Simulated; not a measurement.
Cartesian coordinates in Å:
```
C 1.7256 -0.3275 0.3440
Si 0.5794 0.4563 -0.8979
N -1.0441 -0.1005 -0.6149
C -1.6298 -0.2056 0.6550
F -1.9788 1.0394 1.2031
H 1.5164 0.0206 1.3582
H 1.6496 -1.4169 0.3257
H 2.7577 -0.0532 0.1112
H 0.7217 1.9385 -0.8232
H 0.9062 0.0476 -2.2905
H -1.7153 0.0456 -1.3540
H -2.5553 -0.7853 0.6189
H -0.9332 -0.6589 1.3642
```

Total charge 0; spin multiplicity 1.

Task: List the r2SCAN/def2-TZVPP orbital energies in eV. (Estimate.)

Result: Computed: Occupied: -1791.03, -665.45, -385.22, -275.72, -272.75, -141.44, -96.32, -96.29, -96.28, -30.95, -23.47, -18.35, -17.25, -13.91, -13.04, -12.40, -11.79, -10.63, -10.48, -9.81, -8.83, -8.49, -8.23, -8.05, -6.52. Lowest empty: 0.46, 0.66, 1.67, 1.98, 2.10, 2.45, 2.59, 2.92.
